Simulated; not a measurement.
**Ligand exchange: HCl + GeH2(GeH3)F → HF + GeH2(GeH3)Cl**

Species: HCl (hydrogen chloride), singlet; GeH2(GeH3)F, singlet; HF (hydrogen fluoride), singlet; GeH2(GeH3)Cl, singlet. The partners trade Cl for F: H–Cl and Ge–F bonds give way to H–F and Ge–Cl.

Shapes, held fixed at every level: PBE0-D4/def2-TZVP. Programs: an electronic-structure code. The zero-point and thermal change to 298 K, harmonic and unscaled (PBE0-D4/def2-TZVP), is +5.5 kJ/mol.

| level | kind | ΔH(298 K) (kJ/mol) | less CCSD(T)/def2-TZVPP | core time (sum over the molecules) |
| --- | --- | --- | --- | --- |
| HF/def2-SVP | Hartree–Fock | -6.2 | +9.1 | – |
| SPW92/def2-TZVPP | LDA | -15.8 | -0.5 | 7.2 s |
| r2SCAN-D4/def2-TZVPP | meta-GGA | -12.3 | +3.0 | 31 s |
| BHLYP-D4/def2-TZVPP | global hybrid | -15.4 | -0.1 | 19 s |
| wB97X-V/def2-TZVPP | range-separated hybrid | -10.5 | +4.8 | 49 s |
| MP2/def2-TZVPP | perturbation theory | -21.2 | -5.9 | – |
| CCSD(T)/def2-SVP | coupled cluster or CI | -2.6 | +12.7 | 35 s |
| CCSD(T)/def2-TZVPP | coupled cluster or CI | -15.3 | 0.0 | 11 min |

The highest level, CCSD(T)/def2-TZVPP, gives ΔH(298 K) = -15.3 kJ/mol; the levels span -21.2 to -2.6. The column of differences is taken from that level and isn't an error. No measured value is set beside it here. Relativity is left out for Ge. Outer-core shells of Ge are correlated, in sets that cover them unevenly. Core time is wall time times threads, on shared x86 and Arm servers, and rough.

Timing: 28 timed runs behind this (inputs of 2 to 8 atoms) took 0.1 to 96 s of wall time each (median 1.1 s), on 2 to 4 threads of Arm Neoverse V1 or Arm Neoverse V2 (where recorded). For example: BHLYP-D4/def2-TZVPP single point (4 runs), 0.2 to 2.8 s each; CCSD(T)/def2-TZVPP single point (4 runs), 0.25 to 96 s each. The times give a sense of scale, and aren't a controlled comparison. Some hosts were shared, and the program was a development build.
